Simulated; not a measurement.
Series: 14-atom H-ended SiSn nanodots. All species are isolated molecules in the gas phase. Each species was relaxed from one start; no search for lower structures was made at this level. In the def2 sets, heavy atoms carry core potentials. All members: neutral, multiplicity 1. Level: PBE0-D3(BJ)/def2-SVP // PBE-D3(BJ)/def2-SVP.  The sites of the replaced atoms aren't shown; other arrangements give other values. The ionisation energy is E(N − 1 electrons) − E(N electrons) at the parent's geometry.

| species | k (number of Sn atoms) | vertical ionisation energy (Delta-SCF) (eV) |
|---|---|---|
| Si14H20 nanodot | 0 | 8.49 |
| Si13Sn1H20 nanodot, form with Sn on one chosen set of sites | 1 | withheld |
| Si12Sn2H20 nanodot, form with Sn on one chosen set of sites | 2 | 8.32 |
| Si11Sn3H20 nanodot, form with Sn on one chosen set of sites | 3 | 8.24 |
| Si10Sn4H20 nanodot, form with Sn on one chosen set of sites | 4 | 8.23 |
| Si8Sn6H20 nanodot, form with Sn on one chosen set of sites | 6 | 8.08 |

**Question.** Fit vertical ionisation energy (Delta-SCF) = a + b·x to the 5 complete rows by least squares, with x = k, the number of Sn atoms. Give a, b and the rms residual, and predict the withheld value.

**Answer.** Means of the 5 rows: x̄ = 3, ȳ = 8.272 eV. Σ(x − x̄)² = 20 and Σ(x − x̄)(y − ȳ) = -1.32, so b = -0.066 and a = ȳ − b·x̄ = 8.470 eV. The rms residual is 0.022 eV. At x = 1 the line gives 8.40 eV. The run for Si13Sn1H20 nanodot, form with Sn on one chosen set of sites gave 8.39 eV, so the line is off by 0.01 eV, within twice the rms residual.

Codes: unnamed code.
